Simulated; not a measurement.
The numbers below are computed, except where a source is named.
The thorium ion Th11+, 79 electrons, occupied as [Xe] 4f14 5d10 6s1.

Level of theory: scalar-relativistic Kohn-Sham, PBE, spin-unpolarised, spherical densities, point nucleus (a radial shooting solver on a logarithmic mesh with Libxc functionals).

Energy parts (hartree):
| part | energy |
|---|---|
| total | -26418.5396 |
| kinetic | 30835.9944 |
| electron-nucleus | -66224.5454 |
| Hartree | 9418.4686 |
| exchange-correlation | -448.4573 |

Orbitals (lengths in bohr, moments of r in powers of bohr):
| orbital | occ. | eigenvalue (hartree) | <r^4> |
|---|---|---|---|
| 1s | 2 | -4050.414 | 2.192e-07 |
| 2s | 2 | -755.6116 | 0.00003037 |
| 2p | 6 | -632.8989 | 0.00002714 |
| 3s | 2 | -193.5264 | 0.001074 |
| 3p | 6 | -159.2812 | 0.001264 |
| 3d | 10 | -128.6596 | 0.0009738 |
| 4s | 2 | -52.77180 | 0.02198 |
| 4p | 6 | -41.57568 | 0.03029 |
| 4d | 10 | -29.99507 | 0.03842 |
| 4f | 14 | -17.59945 | 0.04623 |
| 5s | 2 | -15.80401 | 0.4038 |
| 5p | 6 | -12.36313 | 0.6485 |
| 5d | 10 | -8.62722 | 1.234 |
| 6s | 1 | -6.51394 | 6.098 |
| 6p | 0 | -5.42599 | 10.02 |
| 7s | 0 | -3.62073 | 50.22 |

The highest occupied level is 6s at -177.25 eV. The density falls to 0.001 e/bohr^3 at r = 2.41 bohr.

Cost: the calculation behind this needed 0.19 s (wall time) on one thread (processor not recorded).
